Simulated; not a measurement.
Values are calculated unless marked as measured or tabulated.
Question: Es3+, configuration [Rn] 5f10 (the NIST ground configuration). Code: a radial shooting solver on a logarithmic mesh with Libxc functionals. Model: Dirac Kohn-Sham, HCTH/407, spin-unpolarised, spherical densities, point nucleus; open shells fill j = l - 1/2 first. Some entries of the table are withheld. Estimate them.

orbital,occ.,eigenvalue (Ry),r(max) (bohr)
1s1/2,2,-10214.01,0.007037
2s1/2,2,-1965.628,0.04316
2p1/2,2,-1899.148,0.03012
2p3/2,4,-1490.777,0.04002
3s1/2,2,-509.3448,0.1224
3p1/2,2,-479.2821,0.1128
3p3/2,4,-383.3187,0.1323
3d3/2,4,(1),0.1011
3d5/2,6,(2),0.1061
4s1/2,2,-136.7987,0.2715
4p1/2,2,(3),0.2669
4p3/2,4,(4),0.3038
4d3/2,4,-75.61782,0.2904
4d5/2,6,-70.98119,0.3006
4f5/2,6,(5),0.2511
4f7/2,8,(6),0.2555
5s1/2,2,-33.00498,(7)
5p1/2,2,(8),0.5652
5p3/2,4,(9),0.6390
5d3/2,4,-12.49963,0.6772
5d5/2,6,-11.50594,0.7003
6s1/2,2,-6.40546,1.158
6p1/2,2,-4.70327,1.252
6p3/2,4,-3.60451,1.456
5f5/2,6,(10),0.8316
5f7/2,4,(11),0.8485

Answer: 
(1) 3d3/2 eigenvalue (Ry): -337.4880
(2) 3d5/2 eigenvalue (Ry): -318.9113
(3) 4p1/2 eigenvalue (Ry): -122.9962
(4) 4p3/2 eigenvalue (Ry): -97.02159
(5) 4f5/2 eigenvalue (Ry): -42.73300
(6) 4f7/2 eigenvalue (Ry): -41.45103
(7) 5s1/2 r(max) (bohr): 0.5533
(8) 5p1/2 eigenvalue (Ry): -27.35798
(9) 5p3/2 eigenvalue (Ry): -20.67245
(10) 5f5/2 eigenvalue (Ry): -2.59135
(11) 5f7/2 eigenvalue (Ry): -2.44908

Timing: the calculation behind this needed 0.21 s of wall time on one thread (processor not recorded).
